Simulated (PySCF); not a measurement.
In(H)2(OH)(NH3) (H6InNO), SMILES N.[OH][InH2] (of its parts, which are bonded in the computed structure), neutral, multiplicity 1. Atoms are numbered in the order given.

```xyz
9

In    -0.3404    -0.1433     0.2928
H      0.2411    -1.0834     1.6285
H     -1.9048    -0.1147    -0.4397
O      0.7210     1.5922    -0.0502
H      1.1238     1.9923     0.7261
N      1.0720    -0.6677    -1.5150
H      0.6735    -0.7704    -2.4464
H      1.8189    -1.3502    -1.4019
H      1.4568     0.2844    -1.4080
```

Geometry: PBE0-D3(BJ)/def2-SVP. The def2 effective core potentials stand for the cores of In; spin–orbit coupling is left out.

Level of theory: CAM-B3LYP/def2-TZVPD (PySCF).

Mulliken values depend strongly on the basis, most of all with diffuse functions as here. ESP charges are fitted to the potential on shells at 1.4 to 2.0 van der Waals radii. Atomic charges (e):

```json
[
 {"atom": "In1", "ESP fit": "0.69", "Mulliken": "0.92"},
 {"atom": "H2", "ESP fit": "-0.24", "Mulliken": "-0.22"},
 {"atom": "H3", "ESP fit": "-0.22", "Mulliken": "-0.24"},
 {"atom": "O4", "ESP fit": "-0.80", "Mulliken": "-0.86"},
 {"atom": "H5", "ESP fit": "(withheld)", "Mulliken": "0.25"},
 {"atom": "N6", "ESP fit": "(withheld)", "Mulliken": "-0.73"},
 {"atom": "H7", "ESP fit": "(withheld)", "Mulliken": "0.27"},
 {"atom": "H8", "ESP fit": "(withheld)", "Mulliken": "0.27"},
 {"atom": "H9", "ESP fit": "(withheld)", "Mulliken": "0.34"}
]
```

What belongs in the gaps? (The exact figures need the calculation; the answer reports its results.)


- H5, ESP fit: 0.35
- N6, ESP fit: -0.64
- H7, ESP fit: 0.30
- H8, ESP fit: 0.28
- H9, ESP fit: 0.28
